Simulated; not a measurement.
Reactions of `BC=C(O)CN`.

Computed with an electronic-structure code on PBE0-D4/def2-TZVP structures; ΔE is electronic, products minus reactants. CCSD(T)/CBS is the MP2 limit (def2-TZVPP, def2-QZVPP) plus CCSD(T) − MP2 in def2-TZVPP, frozen cores. This one scheme is used for every species, atoms too. Double bonds are as drawn, so ΔE can hold a change between cis and trans. DFT in def2-TZVPP. Open shells (•) are unrestricted, without spin–orbit coupling. Spin–orbit coupling would lower the free atoms: a little for B, C, O. Bonds to Se are less sure, by a few kJ/mol each and by 10 to 20 or more in all where they break to atoms, as the def2 sets lack core-valence functions. Scalar relativity is left out up to krypton. One conformer a species, not always the lowest.

```
                                                  reaction  PBE0-D4 (kcal/mol)  CCSD(T)/CBS(def2) (kcal/mol)
                `B/C=C(\O)CN` → B• + 3 C• + 8 H• + N• + O•              1320.9                        1306.8
                             `B/C=C(\O)CN` → `C/N=C(\C)BO`               -39.7                         -42.6
               `B/C=C(\O)CN` + H–F → `B/C=C(/O)F` + CH₃NH₂                 2.9                           6.3
                   `B/C=C(\O)CN` + H₂ → `B/C=C(\C)O` + NH₃               -26.8                         -26.9
`B/C=C(\O)CN` + `[NH2][AlH2]` → `NC[NH][AlH2]` + `B/C=C/O`                 3.7                           4.3
                 `B/C=C(\O)CN` + H–F → `NC/C(O)=C\F` + BH₃                29.8                          30.7
                   `B/C=C(\O)CN` + H₂ → `B/C=C/O` + CH₃NH₂               -13.9                         -13.7
              `B/C=C(\O)CN` + H₂Se → `NC[SeH]` + `B/C=C/O`                 1.5                           1.4
```

Largest T1 diagnostic: 0.014, for B•.

Wall-clock times of runs on species here (2 to 14 atoms): PBE0-D4/def2-TZVPP single point (15 runs), 0.05 to 11 s each; PBE0-D4/def2-TZVP vibrational analysis (12 runs), 0.15 s to 5.3 min each. They ran on 2 to 4 threads of various AMD EPYC, Arm Neoverse and Intel Xeon processors (where recorded). Some hosts were shared, so the times are rough. The program was a development build.
